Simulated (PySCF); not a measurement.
Start geometry of `BB(C)C` from GFN2-xTB (Å):
```
atom  x, y, z in Å
B1    -0.763    1.586    0.360
B2    -0.071    0.156   -0.007
C3    -0.920   -1.152   -0.318
C4     1.507   -0.044   -0.009
H5    -1.009    2.398   -0.452
H6    -1.050    1.894    1.456
H7    -0.409   -1.858   -0.968
H8    -1.094   -1.667    0.627
H9    -1.901   -0.950   -0.741
H10    2.080    0.880    0.041
H11    1.782   -0.638    0.863
H12    1.849   -0.604   -0.877
```

What comes out of this run: PBE0-D3(BJ)/def2-SVP geometry optimisation, gas phase in PySCF?

```
atom  x, y, z in Å
B1    -0.7713    1.5561    0.3934
B2    -0.0586    0.1032   -0.0021
C3    -0.9188   -1.1847   -0.3116
C4     1.5174   -0.0292    0.0083
H5    -1.0175    2.3894   -0.4551
H6    -1.0561    1.8696    1.5309
H7    -0.4030   -1.9185   -0.9515
H8    -1.0765   -1.6777    0.6676
H9    -1.9232   -0.9907   -0.7172
H10    2.0888    0.9066    0.0926
H11    1.7740   -0.6508    0.8874
H12    1.8781   -0.5929   -0.8685
```

The energy falls by 0.091 eV over 4 energy and gradient evaluations, the largest force component goes from 0.0220 to 3.5e-04 Eh/bohr, and the atoms move by 0.033 Å rms after alignment. Among the bonds, B1–H5 and B1–H6 change most and about equally (+0.040 Å). Bonds longer at the end by more than 0.005 Å: 9 of 11; shorter: 2. Among the angles that change most is C3–B2–C4, from 115.3° to 118.4°. Rotational constants go from 7626, 7134, 3977 to 7471, 7121, 3943 MHz. The orientation of the end geometry is arbitrary; only internal coordinates are fixed.

The run used 96 basis functions and 23 SCF cycles in all. Hardware: Arm Neoverse V2, one thread, on a shared host. Cost: 8.5 s wall.

Not checked by PBE0-D3(BJ)/def2-SVP frequencies.
